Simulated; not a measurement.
The gradient vanishes at this geometry of [NbH4]+.

```xyz
5

Nb     0.0000     0.0000     0.0000
H      1.4150     0.0000    -1.0014
H      0.0000     1.4150     1.0014
H     -1.4150     0.0000    -1.0014
H      0.0000    -1.4150     1.0014
```
Charge +1, spin multiplicity 1.

A frequency calculation with PBE-D3(BJ)/def2-TZVP with def2 ECPs, restricted follows. What does it show?

Minimum. Vibrational wavenumbers (cm⁻¹): 584, 585, 587, 589, 589, 1895 (the lowest ones). The finite-difference Hessian keeps the D3 coordination weights fixed.
